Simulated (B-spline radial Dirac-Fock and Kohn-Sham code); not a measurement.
Core and valence levels of Cr³⁺

System: chromium as Cr³⁺, configuration [Ar] 3d3, inside a Watson sphere of charge -3 and radius 2.2 Å (a model of the Madelung potential; inside it an electron's potential energy is raised by 19.6 eV); nuclear rms radius 3.6452 fm (A = 52).

Calculated with a B-spline atomic structure program, using relaxed Dirac-Fock hole states (ΔSCF) with Breit and QED corrections and a finite nucleus. Correlation energy is missing from these numbers. Energies are counted from the vacuum level.

All terms are in eV, carry their sign (relaxation lowers the binding energy) and add up to the binding energy; ⟨r⟩ is the mean radius of the orbital in the initial state.

```tsv
subshell	−ε (Koopmans)	relaxation	Gaunt	retardation	QED	binding energy	⟨r⟩ (bohr)
K	6066.8	-36.21	-6.37	0.38	-2.73	6021.8	0.064
L1	746.5	-13.72	-0.38	0.00	-0.26	732.1	0.291
L2	633.5	-15.20	-0.71	0.07	0.04	617.7	0.257
L3	624.6	-15.03	-0.48	0.08	0.02	609.2	0.260
M1	112.3	-2.54	-0.04	0.00	-0.04	109.7	0.888
M2	77.45	-2.36	-0.07	0.01	0.01	75.03	0.936
M3	76.32	-2.31	-0.04	0.01	0.00	73.97	0.943
M4,5	28.80	-1.69	0.01	0.00	0.00	27.13	1.097
```

For the deepest level, K (1s), the Breit terms make up -0.100 % of the binding energy, QED -0.045 % and orbital relaxation -0.601 %.
